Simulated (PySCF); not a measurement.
Precursor series Ti CH3-Br. Gas-phase values, no solvent. One relaxed conformer stands for each flexible species; it need not be the lowest.

Method: TPSSh-D3(BJ)/def2-TZVP // PBE-D3(BJ)/def2-SVP (PySCF 2.14.0). 

```csv
species,LUMO (eV)
0 of 4 CH3 replaced by Br ([Ti(CH3)4]),[?]
1 of 4 CH3 replaced by Br,-2.68
2 of 4 CH3 replaced by Br ([Ti(CH3)2(Br)2]),-3.23
3 of 4 CH3 replaced by Br,-3.75
4 of 4 CH3 replaced by Br,-4.26
```

Q: Some entries are withheld; supply them.

A: 
- 0 of 4 CH3 replaced by Br ([Ti(CH3)4]), LUMO (eV): -1.99
